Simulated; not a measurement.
Input:

Input:
```yaml
crystal:
  periodic: [false, false, false]
  atoms:
    - {symbol: Be, position_ang: [-0.00244410, 0.49155060, -0.08914113]}
    - {symbol: F, position_ang: [1.18983741, -0.20123978, -0.52014940]}
    - {symbol: F, position_ang: [-1.18875115, -0.01722715, 0.55976768]}
basis:
  gaussian:
    orbitals: def2-TZVPD
hamiltonian:
  xc: {name: wB97X}
total_charge: -1
magnetization: {spin_polarized: true, initial_magnetization: 1}
```

Task: Predict the final energy.

Result: -214.63105 Eh (wB97X/def2-TZVPD). The basis has 102 functions.
